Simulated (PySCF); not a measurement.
Zr(C5H4OMe)Cl3, C6H7Cl3OZr (singlet state).
Bonds: Zr1–C2, Zr1–C5, Zr1–C6, Zr1–C7, Zr1–C8, Zr1–Cl16, Zr1–Cl17, Zr1–Cl18, C2–O3, C2–C5, C2–C8, O3–C4, C5–C6, C6–C7, C7–C8. Hydrogens: H9, H10, H11 on C4; H12 on C5; H13 on C6; H14 on C7; H15 on C8.

Method used: PBE0-D3(BJ)/def2-SVP geometry optimisation, gas phase, def2 core potentials past Kr in PySCF 2.14.0.

Task: What internal coordinates does the optimisation give?

Result: 
```
                 bond  length (Å)
               Zr1–C2       2.560
       Zr1–C5, Zr1–C8       2.496
               Zr1–C6       2.466
               Zr1–C7       2.450
             Zr1–Cl16       2.364
   Zr1–Cl17, Zr1–Cl18       2.355
                C2–O3       1.332
         C2–C5, C2–C8       1.420
                O3–C4       1.409
C4–H9, C4–H10, C4–H11       1.101
         C5–C6, C7–C8       1.422
       C5–H12, C8–H15       1.088
                C6–C7       1.411
       C6–H13, C7–H14       1.089
```

Bonds in one row agree within 0.01 Å and their mean is given. A selection of angles:
```
        angle  degrees
    C2–Zr1–C5     32.6
    C2–Zr1–C6     54.3
  C2–Zr1–Cl16    104.3
  C2–Zr1–Cl17    141.0
  C2–Zr1–Cl18     88.7
    C5–Zr1–C6     33.2
    C5–Zr1–C7     55.2
    C5–Zr1–C8     54.9
  C5–Zr1–Cl16    136.2
  C5–Zr1–Cl17    111.0
  C5–Zr1–Cl18     86.0
    C6–Zr1–C7     33.4
  C6–Zr1–Cl16    132.3
  C6–Zr1–Cl17     87.1
  C6–Zr1–Cl18    115.1
  C7–Zr1–Cl16     98.9
  C7–Zr1–Cl17     97.2
  C7–Zr1–Cl18    140.2
  C8–Zr1–Cl16     83.7
  C8–Zr1–Cl17    130.3
  C8–Zr1–Cl18    118.6
Cl16–Zr1–Cl17    106.5
    Zr1–C2–O3    121.2
    Zr1–C2–C5     71.3
     O3–C2–C5    122.8
     O3–C2–C8    128.9
     C5–C2–C8    108.2
     C2–O3–C4    117.2
     O3–C4–H9    111.2
    O3–C4–H10    106.7
    H9–C4–H10    109.2
    Zr1–C5–C2     76.1
    Zr1–C5–C6     72.2
   Zr1–C5–H12    119.5
     C2–C5–C6    107.7
    C2–C5–H12    124.9
    C6–C5–H12    127.3
    Zr1–C6–C5     74.6
    Zr1–C6–C7     72.7
   Zr1–C6–H13    116.9
     C5–C6–C7    108.2
    C5–C6–H13    125.8
    C7–C6–H13    126.0
    C2–C8–H15    126.8
```

Dihedral angles: C5–Zr1–C2–O3 118° (anticlinal); C2–Zr1–C6–C5 -37° (synclinal); C2–Zr1–C7–C6 -77° (synclinal); Zr1–C2–O3–C4 86° (synclinal). The mirror-image conformer, all signs reversed, is as good.

Of the pairs four or more bonds apart, C4···H15 is among the closest relative to their van der Waals radii: 2.76 Å, 95 % of the sum of Bondi's values. The C–Zr distances run from 2.450 Å (Zr1–C7) to 2.560 Å (Zr1–C2), a spread of 0.110 Å. The 2 C–O bonds span 1.332 Å (C2–O3) to 1.409 Å (O3–C4), a spread of 0.077 Å. Zr1 (zirconium bonded to 5 C and 3 Cl) has angles from 32.6° to 141.0°.

Point group: C1 (no symmetry element, even within 0.4 Å). Not checked by PBE0-D3(BJ)/def2-SVP frequencies.

The run took 19 min on Intel Xeon at 2.50 GHz, one thread, no GPU, shared host with 64 logical CPUs at a one-minute load of 58, and the process peaked at 1.4 GiB of memory. That covers the optimisation of the geometry.
